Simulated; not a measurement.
Start from `BSB(O)Cl` and change one atom or group to get `C[SiH2]B(O)Cl`.

PBE0-D4/def2-TZVP geometries, multiplicity 1. Each molecule was computed in one conformer, which needn't be the lowest.

| property | `BSB(O)Cl` |
| --- | --- |
| HOMO energy (PBE/def2-TZVPP) / eV | -7.49 |
| HOMO–LUMO gap (B3LYP/def2-TZVPP) / eV | 6.37 |
| HOMO energy (B3LYP/def2-TZVPP) / eV | -8.39 |
| HOMO–LUMO gap (PBE0/def2-TZVPP) / eV | 6.81 |
| size of the dipole moment (ωB97M-V/def2-TZVPP) / D | 1.54 |
| HOMO energy (PBE0/def2-TZVPP) / eV | -8.66 |

Problem. What does the change do to each property? (Estimate.)

Solution. The calculation gave: 
| property | `C[SiH2]B(O)Cl` | shift |
| --- | --- | --- |
| HOMO energy (PBE/def2-TZVPP) / eV | -6.68 | 0.81 |
| HOMO–LUMO gap (B3LYP/def2-TZVPP) / eV | 6.55 | 0.18 |
| HOMO energy (B3LYP/def2-TZVPP) / eV | -7.76 | 0.63 |
| HOMO–LUMO gap (PBE0/def2-TZVPP) / eV | 6.93 | 0.12 |
| size of the dipole moment (ωB97M-V/def2-TZVPP) / D | 2.08 | 0.54 |
| HOMO energy (PBE0/def2-TZVPP) / eV | -7.96 | 0.70 |

With PBE0 the HOMO rises by 0.70 eV and the LUMO rises by 0.82 eV, so the gap widens by about 0.12 eV. PBE moves the HOMO by 0.81 eV and ωB97M-V by 0.69 eV. Dipoles are sizes alone; their direction can turn.

B3LYP here is the variant with VWN-RPA as its local correlation; programs differ in this.

Positive LUMOs are unbound, so they and the gaps depend on the basis.

Wall-clock times of runs on species here (8 to 11 atoms): PBE0-D4/def2-TZVPP single point (2 runs), 2.5 to 3.1 s each on 2 to 4 threads; B97M-V/def2-TZVPP single point, 7 s on 2 threads; PBE0-D4/def2-TZVP relaxation (2 runs), 26 to 46 s each on 2 to 4 threads; PBE0-D4/def2-TZVP vibrational analysis, 2.1 min on 2 threads. They ran on Arm Neoverse V2 or Intel Xeon Platinum 8488C. The hosts were shared, and the program was a development build.
